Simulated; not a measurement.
`C=C[Se][GeH3]` + SiH₄ → `[SiH3][Se][GeH3]` + `C=C`  (formal exchange of groups at the Se–C bond)

Computed with an electronic-structure code on PBE0-D4/def2-TZVP structures; ΔE is electronic, products minus reactants. CCSD(T)/CBS adds triple-zeta CCSD(T) − MP2 to the extrapolated MP2 energy (def2 sets, frozen cores). This one scheme is used for every species. Functionals use def2-TZVPP. B3LYP here is the variant with VWN-RPA as its local correlation; programs differ in this. HSE06 is defined as in plane-wave codes. For Ge, Se outer-core shells are correlated without core-valence functions, which leaves a few kJ/mol of doubt a bond. Scalar relativity is left out up to krypton. One conformer a species, not always the lowest.

**Question.** Is it downhill or uphill in electronic energy at CCSD(T)/CBS, and by how much? (Estimate.)

**Answer.** The calculation gave: Downhill: ΔE = -104.9 kJ/mol.

**Question.** What do these levels give: PBE0-D4, B3LYP-D4, r2SCANh-D4, r2SCAN0-D4, HSE06-D4, ωB97M-V, revPBE, B3LYP, HSE06, MP2/def2-SVP, CCSD/def2-SVP, MP2/CBS(def2)? (An estimate is asked.)

**Answer.** The program gave: PBE0-D4 -103.0, B3LYP-D4 -97.8, r2SCANh-D4 -103.2, r2SCAN0-D4 -106.2, HSE06-D4 -103.0, ωB97M-V -103.4, revPBE -96.6, B3LYP -97.7, HSE06 -102.9, MP2/def2-SVP -98.1, CCSD/def2-SVP -99.4, MP2/CBS(def2) -105.5 kJ/mol.

Largest T1 diagnostic among the species: 0.011.

From BLYP to BHLYP (50 % exact exchange), in def2-TZVPP and without D4, ΔE moves by −12.4 kJ/mol. Leaving LDA and LC-ωPBE aside and taking each functional with its dispersion term where it has one, the values, not all of them listed here, spread over 15.1 kJ/mol, from r2SCAN0-D4 to BLYP-D4. LDA lies +3.6 kJ/mol from PBE without D4.

Wall times of runs on species here (5 to 10 atoms): LC-wPBE/def2-TZVPP single point, 0.65 s on 2 threads; r2SCAN0-D4/def2-TZVPP single point (4 runs), 1 to 6.5 s each on 2 to 4 threads; HSE06-D4/def2-TZVPP single point, 4.4 s on 4 threads; PBE0-D4/def2-TZVP vibrational analysis (4 runs), 9 s to 3.2 min each on 2 to 4 threads. They ran on AMD EPYC 7R13 or Intel Xeon Platinum 8581C (where recorded). Some hosts were shared, and the program was a development build.
